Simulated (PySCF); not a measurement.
**C2H7ClGeO**

C2H7ClGeO is a small molecule, neutral, singlet. The structure, one conformer, was relaxed in the gas phase by PBE0-D3(BJ)/def2-SVP. No frequency run checks that it is a minimum.

SMILES: C[C](O)(Cl)[GeH3]

```xyz
12

C    -0.304   -0.303   -0.494
C    -0.041   -1.275    0.634
Ge    0.643    1.434   -0.333
O    -1.637   -0.015   -0.656
Cl    0.371   -1.080   -2.037
H    -0.557   -2.231    0.439
H     1.031   -1.488    0.742
H    -0.422   -0.853    1.577
H     0.336    2.276   -1.576
H     2.150    1.157   -0.211
H     0.138    2.146    0.938
H    -2.137   -0.843   -0.682
```
Atom numbers follow the order of the file, from 1.

Shieldings: GIAO PBE0/pcSseg-1. Shifts are against computed references at the same level: C TMS (σ 184.4 ppm), H TMS (σ 31.27 ppm). Core levels by delta-SCF with SCAN, pcX-2 on the ionised atom and pcseg-1 elsewhere, spin-free X2C (2p3/2 is the spin-free 2p value less a third of a first-order spin-orbit splitting); from the vacuum level, for chosen atoms.

(1) Give the NMR and core-level values of the distinct atoms.

(2) Which of C1, C2 holds its core electrons tightest, and by how much against the loosest?

(3) By CAM-B3LYP/def2-SVPD (TDDFT singlets, Tamm-Dancoff triplets, ionisation by delta-SCF), where does absorption start, and what does vertical ionisation take?

Answers

(1) 
```csv
atoms,bonded to,σ (ppm),δ (ppm),core level (eV)
C1,1 C + 1 Cl + 1 Ge + 1 O,82.5,101.9,1s 293.32
C2,1 C + 3 H,147.1,37.3,1s 291.27
Ge3,1 C + 3 H,1515.1,-,-
O4,1 C + 1 H,204.4,-,1s 539.46
Cl5,1 C,619.6,-,2p3/2 205.30
H6 H7 H8,1 C,29.42,1.84,-
H9 H10 H11,1 Ge,27.01,4.25,-
H12,1 O,29.64,1.63,-
```

Values are those of this one static structure, with the three H of a rotating XH3 group averaged; atoms that internal rotation interchanges would show their mean in an NMR spectrum.

(2) C1 (bonded to 1 C + 1 Cl + 1 Ge + 1 O), by 2.05 eV over C2 (bonded to 1 C + 3 H).

(3) The lowest singlet lies at 6.70 eV (f 0.014), the strongest of the first 6 at 8.04 eV (f 0.195), the lowest triplet at 6.01 eV; vertical ionisation takes 10.24 eV.

Shieldings and excitations lack spin-orbit coupling, which matters at and next to atoms heavier than Zn.

Time and hardware: 3 timed runs behind this (inputs of 12 atoms) took 13 s to 2.5 min of wall time each, on one thread of Arm Neoverse V2. For example: PBE0/pcSseg-1 NMR shielding, 13 s; TDDFT CAM-B3LYP/def2-SVPD, 2.5 min. This isn't a like-for-like benchmark. The hosts were shared with other jobs, which can slow a run.
